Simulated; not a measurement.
**Ligand exchange: C4H9Cl + SiH3(SbH2) → C4H12Si + SbH2Cl**

Gas-phase species: C4H9Cl (2-chloro-2-methylpropane) `CC(C)(C)Cl`, singlet; SiH3(SbH2), singlet; C4H12Si `CC(C)(C)[SiH3]`, singlet; SbH2Cl `[Cl][SbH2]`, singlet. The partners trade Cl for SiH3: C–Cl and Sb–SiH3 bonds give way to C–SiH3 and Sb–Cl.

Shapes, held fixed at every level: PBE0-D4/def2-TZVP. Programs: an electronic-structure code. Electronic energies: no zero-point or thermal term.

```csv
level,kind,ΔE (kJ/mol),less CCSD(T)/def2-TZVPP
HF/def2-TZVPP,Hartree–Fock,-51.9,-9.3
SPW92/def2-TZVPP,LDA,-33.9,+8.7
r2SCAN-D4/def2-TZVPP,meta-GGA,-44.3,-1.7
B3LYP-D4/def2-TZVPP,global hybrid,-51.6,-9.0
PBE0-D4/def2-TZVPP,global hybrid,-42.8,-0.2
B2PLYP/def2-TZVPP,double hybrid,-47.1,-4.5
MP2/def2-TZVPP,perturbation theory,-43.3,-0.7
CCSD(T)/def2-TZVPP,coupled cluster or CI,-42.6,0.0
```

The highest level, CCSD(T)/def2-TZVPP, gives ΔE = -42.6 kJ/mol; the levels span -51.9 to -33.9. The column of differences is taken from that level and isn't an error. No measured value is set beside it here. For atoms past krypton def2 sets carry core potentials with scalar relativity. Outer-core shells of Sb are correlated, in sets that cover them unevenly.

Cost: 27 timed runs behind this (inputs of 4 to 17 atoms) took 0.55 s to 4.3 min of wall time each (median 3.6 s), on 2 to 4 threads of Intel Xeon 6975P-C (where recorded). Some hosts were shared, so the times are rough. The program was a development build.
